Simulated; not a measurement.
The numbers below are computed, except where a source is named.
All-electron atom: Bk4+ in [Rn] 5f7. Level of theory: scalar-relativistic Kohn-Sham, PBE, spin-polarised, spherical densities, point nucleus; open shells are filled with parallel spins first (spin-orbit coupling, left out, can overturn this in heavy ions) (a radial shooting solver on a logarithmic mesh with Libxc functionals).

Normalised radial functions P(r) = r R(r), r in bohr:

r,5d up,6s up,6p up
0.0005185,0.0000,0.0562,0.0010
0.0006915,0.0000,0.0673,0.0016
0.0009297,0.0000,0.0805,0.0026
0.00124,0.0001,0.0947,0.0041
0.001667,0.0001,0.1103,0.0065
0.002224,0.0003,0.1253,0.0101
0.002966,0.0006,0.1383,0.0158
0.003987,0.0013,0.1465,0.0247
0.005318,0.0028,0.1449,0.0377
0.00715,0.0061,0.1273,0.0571
0.009537,0.0126,0.0886,0.0829
0.01282,0.0261,0.0225,0.1164
0.0171,0.0514,-0.0643,0.1519
0.02281,0.0973,-0.1555,0.1798
0.03067,0.1766,-0.2149,0.1803
0.0409,0.2905,-0.1873,0.1276
0.05499,0.4294,-0.0377,0.0040
0.07334,0.5263,0.1786,-0.1543
0.09782,0.4758,0.3051,-0.2524
0.1315,0.1631,0.1542,-0.1609
0.1754,-0.3430,-0.2193,0.1190
0.2358,-0.7314,-0.4195,0.3484
0.3145,-0.5552,-0.0788,0.1969
0.4195,0.2157,0.4879,-0.2669
0.564,1.0678,0.5072,-0.5181
0.7523,1.3167,-0.2158,-0.1413
1.011,0.9361,-0.9547,0.5713
1.349,0.4259,-1.0210,0.9522
1.814,0.1158,-0.5946,0.7994
2.419,0.0184,-0.2044,0.4109
3.226,0.0014,-0.0386,0.1276
4.338,0.0000,-0.0031,0.0198

5d up: eigenvalue -169.41 eV, 2 radial nodes at r = 0.145, 0.392 bohr, <r> = 0.786 bohr, 90 % of the charge inside 1.14 bohr. 6s up: eigenvalue -99.130 eV, 5 radial nodes at r = 0.0139, 0.0580, 0.149, 0.327, 0.701 bohr, <r> = 1.29 bohr, 90 % of the charge inside 1.82 bohr. 6p up: eigenvalue -65.548 eV, 4 radial nodes at r = 0.0554, 0.157, 0.359, 0.799 bohr, <r> = 1.57 bohr, 90 % of the charge inside 2.23 bohr.

The run behind this took 0.34 s of wall time on one thread (processor not recorded).
